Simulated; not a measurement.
Born–Oppenheimer molecular dynamics of ClF₂HSi (5 atoms, charge 0, multiplicity 1). It starts from a relaxed structure.

Computed with RKS CAM-B3LYP-D4/6-31G*.

| Item | Value |
| --- | --- |
| ensemble | NVE (Milne-controlled integrator) |
| time step | 1 fs |
| steps asked | 150 |
| starting velocities drawn for | 1500 K |
| seed | 689615 |

First frame:

```xyz
5
Properties=species:S:1:pos:R:3
Si -0.007 -0.013 0.018
Cl 0.008 0.013 2.049
F 1.490 0.014 -0.501
F -0.732 1.297 -0.501
H -0.696 -1.205 -0.480
```

(1) What does the run give?

(2) What happens to the structure?

(3) How do temperature and energy run in time?

## Answers

(1) All steps were run.

| Item | Value |
| --- | --- |
| steps done | 150 |
| time covered | 150 fs |
| mean temperature over the second half | 748 K |
| spread of the potential energy over the second half | 22.3 meV per atom |
| mean potential energy of the second half above the start | 58.2 meV per atom |

The conserved energy stayed within 1.1 meV per atom of its start (net change -0.54 meV per atom), so the integration is sound. Over the second half the temperature averaged 0.50 of the 1500 K drawn at the start: a run that starts near a minimum puts about half its kinetic energy into the potential. A run of 0.15 ps of so small a system gives no equilibrium averages.

(2) The same pairs are bonded in the first frame and the last. Pairs count as bonded within 1.25 times the sum of covalent radii (0.12 Å more for H–H). Another seed would give other details.

(3) 
```
time (fs)  T (K)  potential energy less start (eV)  conserved less start (meV/atom)
        0   1500                             0.000                             0.00
        5    485                             0.394                             0.02
       10    478                             0.396                            -0.08
       15   1110                             0.154                             0.57
       20    748                             0.291                            -0.07
       25    233                             0.491                            -0.08
       30    815                             0.266                             0.14
       35    899                             0.231                            -0.44
       40    237                             0.489                            -0.22
       45    449                             0.406                            -0.43
       50    982                             0.198                            -0.59
       55    707                             0.306                            -0.25
       60    408                             0.421                            -0.42
       65   1130                             0.142                            -0.21
       70    928                             0.222                            -0.02
       75    367                             0.439                            -0.11
       80   1110                             0.152                             0.10
       85   1128                             0.145                             0.15
       90    415                             0.421                            -0.01
       95    970                             0.205                            -0.10
      100   1106                             0.156                             0.62
      105    272                             0.477                             0.07
      110    704                             0.308                            -0.22
      115   1049                             0.180                             0.92
      120    414                             0.421                             0.02
      125    412                             0.422                            -0.07
      130   1032                             0.184                             0.49
      135    764                             0.284                            -0.36
      140    365                             0.439                            -0.31
      145    921                             0.224                            -0.12
      150   1013                             0.186                            -0.54
```

Run time: 3.6 min on 2 threads of Arm Neoverse V1, with other jobs on the host, peak memory 0.14 GiB.
